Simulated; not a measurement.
Results of a calculation; reference values are marked as such.
Orbital eigenvalues (eV) of neutral hassium, [Rn] 5f14 6d6 7s2, at several levels of relativity; Dirac values are averaged over j with weights 2j + 1. Spin-unpolarised spherical Kohn-Sham, PBEsol, point nucleus unless stated (finite: rms radius 5.9666 fm), a radial shooting solver on a logarithmic mesh with Libxc functionals. A level marked "c x" has the speed of light scaled by that factor and shares open shells by 2j + 1; other Dirac levels either fill j = l - 1/2 first or share by 2j + 1.

[
 {"shell": "4p", "non-rel.": "-1667.2", "scalar-rel.": "-1879.2", "scalar-rel., finite nucleus": "-1879.8", "Dirac, c x 3": "-1689.8", "change of magnitude, last against first (%)": "+1.35"},
 {"shell": "4d", "non-rel.": "-1348.5", "scalar-rel.": "-1343.9", "scalar-rel., finite nucleus": "-1344.4", "Dirac, c x 3": "-1348.4", "change of magnitude, last against first (%)": "-0.01"},
 {"shell": "4f", "non-rel.": "-900.03", "scalar-rel.": "-831.50", "scalar-rel., finite nucleus": "-831.90", "Dirac, c x 3": "-892.80", "change of magnitude, last against first (%)": "-0.80"},
 {"shell": "5s", "non-rel.": "-428.68", "scalar-rel.": "-642.20", "scalar-rel., finite nucleus": "-637.88", "Dirac, c x 3": "-443.79", "change of magnitude, last against first (%)": "+3.52"},
 {"shell": "5p", "non-rel.": "-356.07", "scalar-rel.": "-409.07", "scalar-rel., finite nucleus": "-409.29", "Dirac, c x 3": "-361.72", "change of magnitude, last against first (%)": "+1.59"},
 {"shell": "5d", "non-rel.": "-224.85", "scalar-rel.": "-217.97", "scalar-rel., finite nucleus": "-218.14", "Dirac, c x 3": "-224.24", "change of magnitude, last against first (%)": "-0.27"},
 {"shell": "6s", "non-rel.": "-63.915", "scalar-rel.": "-105.67", "scalar-rel., finite nucleus": "-104.73", "Dirac, c x 3": "-66.602", "change of magnitude, last against first (%)": "+4.20"},
 {"shell": "5f", "non-rel.": "-60.461", "scalar-rel.": "-42.844", "scalar-rel., finite nucleus": "-42.951", "Dirac, c x 3": "-58.582", "change of magnitude, last against first (%)": "-3.11"},
 {"shell": "6p", "non-rel.": "-41.505", "scalar-rel.": "-47.149", "scalar-rel., finite nucleus": "-47.221", "Dirac, c x 3": "-42.132", "change of magnitude, last against first (%)": "+1.51"},
 {"shell": "6d", "non-rel.": "-8.3526", "scalar-rel.": "-5.1589", "scalar-rel., finite nucleus": "-5.1988", "Dirac, c x 3": "-8.0267", "change of magnitude, last against first (%)": "-3.90"},
 {"shell": "7s", "non-rel.": "-4.5994", "scalar-rel.": "-7.8179", "scalar-rel., finite nucleus": "-7.7334", "Dirac, c x 3": "-4.7685", "change of magnitude, last against first (%)": "+3.68"},
 {"shell": "7p (empty)", "non-rel.": "-1.4474", "scalar-rel.": "-1.0280", "scalar-rel., finite nucleus": "-1.0412", "Dirac, c x 3": "-1.4105", "change of magnitude, last against first (%)": "-2.55"}
]

Time and hardware: 4 timed runs behind this took 0.21 to 0.34 s of wall time each, on one thread (processor not recorded).
